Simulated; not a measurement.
Values are calculated unless marked as measured or tabulated.
All-electron atom: Pa2+ in [Rn] 5f2 6d0.5 7s0.5 (fractional occupations, a model configuration). Code: a radial shooting solver on a logarithmic mesh with Libxc functionals. Model: scalar-relativistic Kohn-Sham, BLYP, spin-polarised, spherical densities, point nucleus; open shells are filled with parallel spins first (spin-orbit coupling, left out, can overturn this in heavy ions).

Radial electron density D(r) = 4 pi r^2 rho(r):

```
   r/bohr * D(r) (the largest magnitude, 178, reaches the edge; | marks zero)
 0.001665 |           *
 0.001939 |              *
 0.002275 |                 *
  0.00267 |                    *
 0.003133 |                       *
 0.003647 |                           *
  0.00428 |                              *
 0.005023 |                                 *
 0.005847 |                                    *
 0.006862 |                                      *
 0.008052 |                                       *
 0.009374 |                                       *
    0.011 |                                       *
  0.01291 |                                     *
  0.01503 |                                   *
  0.01764 |                                   *
   0.0207 |                                    *
  0.02409 |                                       *
  0.02827 |                                            *
  0.03318 |                                                  *
  0.03863 |                                                     *
  0.04533 |                                                      *
   0.0532 |                                                   *
  0.06193 |                                              *
  0.07267 |                                           *
  0.08528 |                                            *
   0.1001 |                                                 *
   0.1165 |                                                    *
   0.1367 |                                                  *
   0.1604 |                                         *
   0.1868 |                                 *
   0.2192 |                               *
   0.2572 |                                   *
   0.2995 |                                     *
   0.3514 |                                 *
   0.4124 |                        *
   0.4801 |                *
   0.5634 |            *
   0.6611 |           *
   0.7697 |         *
   0.9032 |       *
     1.06 |     *
    1.234 |   *
    1.448 |  *
    1.699 | *
    1.978 | *
    2.322 |*
    2.724 |*
    3.197 *
    3.722 *
    4.368 *
    5.125 *
    5.967 *
    7.002 *
    8.217 *
```

D(r) has 4 maxima, at r = 0.00872, 0.0429, 0.120, 0.297 bohr, and minima at 0.0176, 0.0762, 0.212 bohr, inside which lie 1.85, 10.90, 30.09 electrons.

Timing: the run behind this took 0.3 s of wall time on one thread (processor not recorded).
